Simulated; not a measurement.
Reaction (ligand exchange at a Ge–C bond): `[F][Ge]([F])([F])[c]1ccccc1` + CH₃OH → `C[O][Ge]([F])([F])[F]` + benzene

Computed with an electronic-structure code on PBE0-D4/def2-TZVP structures; ΔE is electronic, products minus reactants. CCSD(T)/CBS adds triple-zeta CCSD(T) − MP2 to the extrapolated MP2 energy (def2 sets, frozen cores). This one scheme is used for every species. Functionals use def2-TZVPP. For Ge outer-core shells are correlated without core-valence functions, which leaves a few kJ/mol of doubt a bond. Scalar relativity is left out up to krypton. Each species was taken in one conformer, which may not be the lowest.

```tsv
level	ΔE (kJ/mol)	difference from CCSD(T)/CBS
BLYP-D4	-23.9	3.1
r2SCANh-D4	-31.3	-4.3
ωB97M-V	-28.9	-1.9
r2SCANh	-33.1	-6.1
r2SCAN0	-33.3	-6.3
BHLYP	-37.9	-10.9
CAM-B3LYP	-35.0	-8.0
HF/def2-SVP	-40.3	-13.3
SCS-MP2/def2-TZVPP	-33.4	-6.4
SCS-MP2/def2-QZVPP	-32.4	-5.4
CCSD(T)/CBS	-27.0	0
```

Largest T1 diagnostic among the species: 0.012.

In def2-TZVPP, CCSD(T) changes the Hartree–Fock value by +19.0 kJ/mol (the triples alone add +2.5 kJ/mol) and MP2 changes it by +20.7 kJ/mol. The D4 term adds +6.6 kJ/mol with B3LYP and +4.1 kJ/mol with PBE0; it sums over pairs of atoms, weighted by their polarisabilities, and B3LYP, whose exchange is more repulsive, gets the larger term. From BLYP to BHLYP (50 % exact exchange), in def2-TZVPP and without D4, ΔE moves by −6.6 kJ/mol.

B3LYP here is the variant with VWN-RPA as its local correlation; programs differ in this.

CCSD(T)/CBS has its own doubt, a few kJ/mol and more with outer-core shells, so smaller differences from it don't rank the levels.

Wall times of runs on species here (6 to 15 atoms): BLYP-D4/def2-TZVPP single point (4 runs), 1.2 to 12 s each on 2 to 4 threads, plus one NVIDIA H100 GPU for one of the runs; PBE0-D4/def2-TZVP vibrational analysis (2 runs), 29 s to 4.5 min each on 2 to 4 threads, plus one NVIDIA H100 GPU for one of the runs. They ran on AMD EPYC 7R13 or Arm Neoverse V1 (where recorded). Some hosts and some GPUs were shared, so the times are rough. The program was a development build.
